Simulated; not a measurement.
Reactions of C₂H₅AlOS, SMILES `C=[C](S)[AlH][OH]`.

Program: an electronic-structure code. Geometries: PBE0-D4/def2-TZVP. ΔE: electronic, gas phase. CCSD(T)/CBS is the MP2 limit (def2-TZVPP, def2-QZVPP) plus CCSD(T) − MP2 in def2-TZVPP, frozen cores. This one scheme is used for every species. Functionals use def2-TZVPP. Elements past krypton have def2 core potentials. For I outer-core shells are correlated without core-valence functions, which leaves a few kJ/mol of doubt a bond. Each species was taken in one conformer, which may not be the lowest.

```tsv
reaction	CCSD(T)/CBS(def2) (kJ/mol)
`C=[C](S)[AlH][OH]` → `[CH3][AlH][C](=O)S`	130
`C=[C](S)[AlH][OH]` + NH₃ → `[NH2][AlH][OH]` + `C=CS`	?
`C=[C](S)[AlH][OH]` + H₂S → `C=C(S)S` + `[OH][AlH2]`	62
`C=[C](S)[AlH][OH]` + `CO[SiH3]` → `[OH][AlH][CH2]O[SiH3]` + `C=CS`	35
`C=[C](S)[AlH][OH]` + H₂ → `C=[CH][AlH][OH]` + H₂S	-49
`C=[C](S)[AlH][OH]` + H₂ → `C=[C]([AlH2])S` + H₂O	121
`C=[C](S)[AlH][OH]` + `N[SiH2]P` → `[OH][AlH][SiH2]P` + `C=C(N)S`	?
`C=[C](S)[AlH][OH]` + `C[Si](O)(F)Cl` → `C[Si](O)(F)[AlH][OH]` + `C=C(S)Cl`	212
`C=[C](S)[AlH][OH]` + `FC#CS` → `[OH][AlH][C]#CS` + `C=C(F)S`	?
`C=[C](S)[AlH][OH]` + HI → `C=C(S)I` + `[OH][AlH2]`	65
```

Task: Fill in the missing values. (An estimate is asked.)

Result: Computed: `C=[C](S)[AlH][OH]` + NH₃ → `[NH2][AlH][OH]` + `C=CS`: -74.4 kJ/mol; `C=[C](S)[AlH][OH]` + `N[SiH2]P` → `[OH][AlH][SiH2]P` + `C=C(N)S`: +97.5 kJ/mol; `C=[C](S)[AlH][OH]` + `FC#CS` → `[OH][AlH][C]#CS` + `C=C(F)S`: -125.4 kJ/mol.

Largest T1 diagnostic: 0.016, for `[CH3][AlH][C](=O)S`.

Wall-clock times of runs on species here (2 to 12 atoms): PBE0-D4/def2-TZVPP single point (25 runs), 0.05 to 12 s each on 2 to 4 threads, plus one NVIDIA H100 GPU for one of the runs; PBE0-D4/def2-TZVP vibrational analysis (22 runs), 0.15 s to 6.6 min each on 2 to 4 threads. They ran on various AMD EPYC, Arm Neoverse and Intel Xeon processors (where recorded). Some hosts and some GPUs were shared with other jobs. The program was a development build.
